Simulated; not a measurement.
Reactions of CH$_{3}$AlF$_{2}$Se (`C[Se][Al]([F])[F]`).

Isolated molecules relaxed with PBE0-D4/def2-TZVP; ΔE leaves out vibrations. CCSD(T)/CBS is the MP2 limit (def2-TZVPP, def2-QZVPP) plus CCSD(T) − MP2 in def2-TZVPP, frozen cores. This one scheme is used for every species. For Ga, Se outer-core shells are correlated without core-valence functions, which leaves a few kJ/mol of doubt a bond. Scalar relativity is left out up to krypton. One conformer a species, not always the lowest. Close contacts that the SMILES don't draw, and that count in the energies: Al···F 1.99 Å in `[F][Al]([F])[S][AlH2]`; H···Al 1.92 Å in `B[S][Al]([F])[F]`.

```
                                                                        reaction  CCSD/CBS(def2) (kJ/mol)  CCSD(T)/CBS(def2) (kJ/mol)
`C[Se][Al]([F])[F]` + `C[S][AlH2]` → `[F][Al]([F])[S][AlH2]` + dimethyl selenide                      -44                         -45
                   `C[Se][Al]([F])[F]` + `BSCO` → `C[Se]CO` + `B[S][Al]([F])[F]`                       -2                          -5
   `C[Se][Al]([F])[F]` + `O=C=N[SiH2]O` → `C[Se][SiH2]O` + `O=C=[N][Al]([F])[F]`                       16                          16
                     `C[Se][Al]([F])[F]` + CH₃SH → `C[S][Al]([F])[F]` + `C[SeH]`                       10                          10
         `C[Se][Al]([F])[F]` + `[CH3][GaH2]` → `[CH3][GaH][Se]C` + `[F][AlH][F]`                      -10                         -12
                  `C[Se][Al]([F])[F]` + `[GaH3]` → `C[Se][GaH2]` + `[F][AlH][F]`                      -10                         -12
        `C[Se][Al]([F])[F]` + `OC#C[SiH3]` → `COC#C[SiH3]` + `[F][Al]([F])[SeH]`                       28                          29
                      `C[Se][Al]([F])[F]` + `BS` → `B[S][Al]([F])[F]` + `C[SeH]`                        9                           6
                        `C[Se][Al]([F])[F]` + H–F → `[F][Al]([F])[F]` + `C[SeH]`                      -61                         -58
                       `C[Se][Al]([F])[F]` + H₂O → `[OH][Al]([F])[F]` + `C[SeH]`                      -19                         -16
```

Largest T1 diagnostic: 0.015, for `O=C=[N][Al]([F])[F]`.

Wall times of runs on species here (2 to 11 atoms): PBE0-D4/def2-TZVPP single point (26 runs), 0.15 to 7.5 s each; MP2/def2-QZVPP single point (18 runs), 9 to 42 s each; PBE0-D4/def2-TZVP relaxation (26 runs), 0.76 s to 1.8 min each; PBE0-D4/def2-TZVP vibrational analysis (23 runs), 0.8 s to 4.4 min each. They ran on 2 to 4 threads of various AMD EPYC, Arm Neoverse and Intel Xeon processors (where recorded). Some hosts were shared, so the times are rough. The program was a development build.
